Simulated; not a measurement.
Species: Fm II. Configuration: [Rn] 5f12 7s1 (the NIST ground configuration).

All-electron calculation, non-relativistic Kohn-Sham, r2SCAN, spin-polarised, spherical densities, point nucleus; open shells are filled with parallel spins first (spin-orbit coupling, left out, can overturn this in heavy ions); meta-GGA in the generalised Kohn-Sham scheme; relativity is left out, which matters for an element this heavy. Program: a radial shooting solver on a logarithmic mesh with Libxc functionals.

Energy parts (hartree):
part                       energy
total                 -31288.0027
kinetic                31282.2014
electron-nucleus      -74237.2214
Hartree                12167.3625
exchange-correlation    -500.3453

Orbitals (lengths in bohr, moments of r in powers of bohr; r(max) is where P^2 peaks):
| orbital | occ. | eigenvalue (hartree) | <r^4> | <r^2> | r(max) |
|---|---|---|---|---|---|
| 1s up | 1 | -4393.934 | 2.344e-07 | 0.0003051 | 0.01004 |
| 1s down | 1 | -4393.934 | 2.344e-07 | 0.0003051 | 0.01004 |
| 2s up | 1 | -776.3593 | 0.00003617 | 0.004655 | 0.05417 |
| 2s down | 1 | -776.3586 | 0.00003617 | 0.004655 | 0.05417 |
| 2p up | 3 | -753.0179 | 0.00002232 | 0.003411 | 0.04190 |
| 2p down | 3 | -753.0173 | 0.00002232 | 0.003411 | 0.04190 |
| 3s up | 1 | -201.4341 | 0.001132 | 0.02767 | 0.1456 |
| 3s down | 1 | -201.4116 | 0.001132 | 0.02767 | 0.1456 |
| 3p up | 3 | -189.8293 | 0.0009744 | 0.02515 | 0.1362 |
| 3p down | 3 | -189.8090 | 0.0009743 | 0.02515 | 0.1362 |
| 3d up | 5 | -168.1692 | 0.0006114 | 0.01889 | 0.1059 |
| 3d down | 5 | -168.1550 | 0.0006114 | 0.01889 | 0.1059 |
| 4s up | 1 | -53.24608 | 0.02044 | 0.1203 | 0.3138 |
| 4s down | 1 | -53.24289 | 0.02043 | 0.1203 | 0.3138 |
| 4p up | 3 | -47.70008 | 0.02067 | 0.1198 | 0.3099 |
| 4p down | 3 | -47.69575 | 0.02066 | 0.1198 | 0.3099 |
| 4d up | 5 | -37.33480 | 0.02059 | 0.1166 | 0.2965 |
| 4d down | 5 | -37.32748 | 0.02057 | 0.1166 | 0.2965 |
| 4f up | 7 | -22.89456 | 0.01869 | 0.1045 | 0.2479 |
| 4f down | 7 | -22.87947 | 0.01867 | 0.1045 | 0.2480 |
| 5s up | 1 | -11.82121 | 0.3356 | 0.4908 | 0.6326 |
| 5s down | 1 | -11.76002 | 0.3345 | 0.4899 | 0.6322 |
| 5p up | 3 | -9.55092 | 0.3959 | 0.5282 | 0.6477 |
| 5p down | 3 | -9.48740 | 0.3947 | 0.5273 | 0.6472 |
| 5d up | 5 | -5.51975 | 0.6049 | 0.6354 | 0.6835 |
| 5d down | 5 | -5.45241 | 0.6046 | 0.6347 | 0.6828 |
| 5f up | 7 | -0.76986 | 3.240 | 1.252 | 0.7911 |
| 5f down | 5 | -0.70609 | 3.426 | 1.278 | 0.7911 |
| 6s up | 1 | -1.71831 | 9.698 | 2.578 | 1.367 |
| 6s down | 1 | -1.68647 | 10.03 | 2.623 | 1.374 |
| 6p up | 3 | -1.10029 | 16.98 | 3.323 | 1.497 |
| 6p down | 3 | -1.07714 | 17.04 | 3.355 | 1.508 |
| 7s up | 1 | -0.30422 | 547.1 | 19.48 | 3.730 |

The highest occupied level is 7s up at -8.278 eV. Summed over all electrons, <r^2> = 74.38 bohr^2, which gives a Langevin (diamagnetic) susceptibility term of -58.9 x 10^-6 cm^3/mol. Spin moment in Bohr magnetons: 3.

The calculation behind this took 0.36 s on one thread (processor not recorded).
